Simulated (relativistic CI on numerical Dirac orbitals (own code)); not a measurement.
**Energy levels of Ra⁴¹⁺**

Calculated at this level of theory: Dirac-Coulomb-Breit CI, KLI orbitals optimised for each configuration, model QED (radiative potential, 1s self-energy scaled to tabulated hydrogen-like ionisation energies), unscaled Slater integrals (own radial code, finite nucleus).

CI space (outside the closed core [Ar] 3d10): 4s²4p⁶4d¹⁰4f, 4s²4p⁶4d⁹4f², 4s²4p⁶4d¹⁰5s, 4s²4p⁵4d¹⁰4f², 4s²4p⁶4d¹⁰5p, 4s4p⁶4d¹⁰4f², 4s²4p⁴4d¹⁰4f³, 4s²4p⁶4d¹⁰5d, 4s²4p⁶4d⁹4f5s, 4s²4p⁶4d⁸4f²5s, 4s²4p⁶4d¹⁰5f, 4s²4p⁶4d⁹5s², 4s²4p⁶4d⁹4f5p, 4p⁶4d¹⁰4f³, 4s²4p⁶4d⁹5s5p, 4s²4p⁶4d¹⁰5g. Levels of other configurations are missing.

| No. | Configuration | Term | J | E (Ry) | % | Lifetime (s) |
| --- | --- | --- | --- | --- | --- | --- |
| 41 | 4d⁹4f²(3P) | ⁴F | 9/2 | 21.6034 | 39 | 2.00e-10 |
| 42 | 4d⁹4f²(3H) | ⁴G | 5/2 | 21.6261 | 33 | 5.69e-12 |
| 43 | 4d⁹4f²(1G) | ²H | 11/2 | 21.6343 | 50 | 2.64e-05 |
| 44 | 4d⁹4f²(3P) | ⁴F | 7/2 | 21.6986 | 45 | 4.65e-11 |
| 45 | 4d⁹4f²(3F) | ⁴H | 13/2 | 21.7105 | 48 | 9.21e-05 |
| 46 | 4d⁹4f²(1D) | ²G | 9/2 | 21.7676 | 55 | 1.79e-11 |
| 47 | 4d⁹4f²(3P) | ⁴D | 3/2 | 21.7703 | 24 | 6.65e-10 |
| 48 | 4d⁹4f²(1D) | ²P | 1/2 | 21.8247 | 41 | 2.09e-05 |
| 49 | 4d⁹4f²(3F) | ²P | 3/2 | 21.8344 | 44 | 4.12e-11 |
| 50 | 4d⁹4f²(3P) | ²F | 5/2 | 21.8855 | 49 | 5.59e-10 |
| 51 | 4d⁹4f²(3F) | ²D | 5/2 | 21.9763 | 37 | 7.53e-11 |
| 52 | 4d⁹4f²(3H) | ⁴H | 7/2 | 21.9849 | 43 | 2.91e-12 |
| 53 | 4d⁹4f²(1I) | ²K | 15/2 | 21.9900 | 63 | 5.99e-05 |
| 54 | 4d⁹4f²(1I) | ²H | 11/2 | 22.0442 | 52 | 1.72e-05 |
| 55 | 4s²4p⁶4d⁹4f² | ²P | 3/2 | 22.1659 | 32 | 3.21e-12 |
| 56 | 4d⁹4f²(3P) | ⁴F | 9/2 | 22.4563 | 39 | 1.50e-11 |
| 57 | 4d⁹4f²(1I) | ²I | 13/2 | 22.4621 | 49 | 3.01e-05 |
| 58 | 4d⁹4f²(1D) | ²F | 7/2 | 22.4704 | 46 | 1.68e-09 |
| 59 | 4d⁹4f²(3H) | ⁴F | 7/2 | 22.5507 | 29 | 3.78e-12 |
| 60 | 4d⁹4f²(3H) | ⁴F | 9/2 | 22.6304 | 39 | 6.48e-12 |
| 61 | 4d⁹4f²(3P) | ²P | 1/2 | 22.7038 | 55 | 2.43e-05 |
| 62 | 4d⁹4f²(3H) | ⁴K | 11/2 | 22.7323 | 64 | 1.92e-06 |
| 63 | 4d⁹4f²(3P) | ²D | 3/2 | 22.7943 | 34 | 2.61e-10 |
| 64 | 4d⁹4f²(3P) | ⁴P | 5/2 | 22.8690 | 40 | 3.66e-12 |
| 65 | 4d⁹4f²(1D) | ²F | 5/2 | 23.0390 | 56 | 1.20e-10 |
| 66 | 4d⁹4f²(3H) | ²H | 9/2 | 23.1912 | 47 | 1.01e-10 |
| 67 | 4d⁹4f²(1S) | ²D | 5/2 | 23.3622 | 73 | 5.54e-11 |
| 68 | 4d⁹4f²(3F) | ²P | 1/2 | 23.4524 | 63 | 1.69e-06 |
| 69 | 4d⁹4f²(3F) | ⁴H | 7/2 | 23.4669 | 61 | 7.67e-12 |
| 70 | 4d⁹4f²(1D) | ²G | 7/2 | 23.5704 | 29 | 8.76e-12 |
| 71 | 4d⁹4f²(3H) | ⁴K | 13/2 | 23.5868 | 53 | 1.65e-06 |
| 72 | 4d⁹4f²(3F) | ⁴F | 5/2 | 23.6392 | 26 | 1.08e-10 |
| 73 | 4d⁹4f²(3F) | ⁴H | 9/2 | 23.6468 | 42 | 8.60e-10 |
| 74 | 4d⁹4f²(3F) | ⁴D | 3/2 | 23.7690 | 29 | 1.78e-10 |
| 75 | 4d⁹4f²(1G) | ²I | 11/2 | 23.8126 | 39 | 1.71e-06 |
| 76 | 4d⁹4f²(3F) | ⁴G | 7/2 | 23.9437 | 38 | 3.56e-11 |
| 77 | 4d⁹4f²(1I) | ²L | 15/2 | 24.0125 | 41 | 1.66e-06 |
| 78 | 4d⁹4f²(3H) | ²H | 11/2 | 24.0150 | 38 | 1.52e-06 |
| 79 | 4d⁹4f²(3F) | ²G | 9/2 | 24.0234 | 40 | 4.93e-11 |
| 80 | 4d⁹4f²(3P) | ⁴D | 1/2 | 24.1538 | 60 | 2.00e-06 |
| 81 | 4d⁹4f²(1G) | ²D | 5/2 | 24.2365 | 44 | 4.61e-11 |
| 82 | 4d⁹4f²(3F) | ⁴H | 9/2 | 24.2531 | 33 | 3.86e-11 |
| 83 | 4d⁹4f²(3F) | ²P | 3/2 | 24.3118 | 32 | 1.32e-10 |
| 84 | 4s²4p⁶4d⁹4f² | ²H | 9/2 | 24.3712 | 29 | 1.94e-09 |
| 85 | 4d⁹4f²(3P) | ⁴F | 3/2 | 24.4376 | 60 | 2.20e-09 |
| 86 | 4d⁹4f²(1G) | ²I | 11/2 | 24.4604 | 28 | 1.63e-06 |
| 87 | 4d⁹4f²(1D) | ²G | 7/2 | 24.6099 | 35 | 4.19e-11 |
| 88 | 4d⁹4f²(3F) | ⁴P | 5/2 | 24.6141 | 30 | 2.59e-10 |
| 89 | 4d⁹4f²(3H) | ²K | 15/2 | 24.7167 | 44 | 1.46e-06 |
| 90 | 4d⁹4f²(3H) | ²I | 13/2 | 24.7412 | 49 | 1.48e-06 |
| 91 | 4d⁹4f²(1D) | ²G | 7/2 | 24.7657 | 39 | 6.54e-11 |
| 92 | 4d⁹4f²(3F) | ²H | 11/2 | 24.8837 | 50 | 1.45e-06 |
| 93 | 4d⁹4f²(3P) | ⁴F | 5/2 | 24.9768 | 57 | 1.25e-09 |
| 94 | 4d⁹4f²(3P) | ²P | 3/2 | 25.0048 | 32 | 1.27e-10 |
| 95 | 4d⁹4f²(3F) | ²G | 9/2 | 25.0185 | 42 | 4.72e-09 |
| 96 | 4d⁹4f²(3P) | ⁴P | 1/2 | 25.0793 | 42 | 1.50e-06 |
| 97 | 4d⁹4f²(1I) | ²K | 13/2 | 25.2546 | 57 | 1.55e-06 |
| 98 | 4d⁹4f²(1I) | ²H | 11/2 | 25.2823 | 42 | 1.55e-06 |
| 99 | 4d⁹4f²(3P) | ⁴P | 3/2 | 25.2944 | 45 | 1.45e-10 |
| 100 | 4d⁹4f²(1D) | ²D | 5/2 | 25.3654 | 33 | 4.37e-10 |
| 101 | 4d⁹4f²(3H) | ²G | 7/2 | 25.4980 | 71 | 2.37e-13 |
| 102 | 4d⁹4f²(1D) | ²G | 7/2 | 25.6762 | 49 | 8.06e-13 |
| 103 | 4d⁹4f²(3P) | ⁴P | 1/2 | 25.6867 | 39 | 1.56e-06 |
| 104 | 4s²4p⁶4d¹⁰5s | ²S | 1/2 | 26.3399 | 98 |  |
| 105 | 4d⁹4f²(1S) | ²D | 3/2 | 26.4331 | 77 | 2.55e-12 |
| 106 | 4d⁹4f²(3F) | ²D | 3/2 | 26.8638 | 96 | 1.16e-13 |
| 107 | 4d⁹4f²(3H) | ²G | 9/2 | 26.8881 | 93 | 1.64e-13 |
| 108 | 4d⁹4f²(3H) | ²F | 5/2 | 27.0578 | 91 | 1.00e-13 |
| 109 | 4d⁹4f²(3H) | ²F | 7/2 | 27.7227 | 93 | 1.03e-13 |
| 110 | 4d⁹4f²(3P) | ²D | 5/2 | 27.7251 | 90 | 1.09e-13 |

Energies count from the lowest computed level; lifetimes are radiative, by E1, M1, E2, M2 decay to levels of this space only. Percentages are summed over parent terms; the parents shown are those of the largest component, closed shells are left out there.

The mean weight of the leading LS term, summed over parents, in these 70 levels is 49 %, and that of the leading jj configuration (from the same eigenvectors) 77 %, so jj coupling describes them better and the LS labels are nominal.

At this charge energies of transitions that change n are usually good to better than 1 %, and those within a shell (Δn = 0) to a few per cent.

LS names give the leading component of a level, which can be under half, so a name can repeat, a term be missing and a line seem to break the LS rules.

The calculation behind this needed 1.6 s on one thread (processor not recorded).
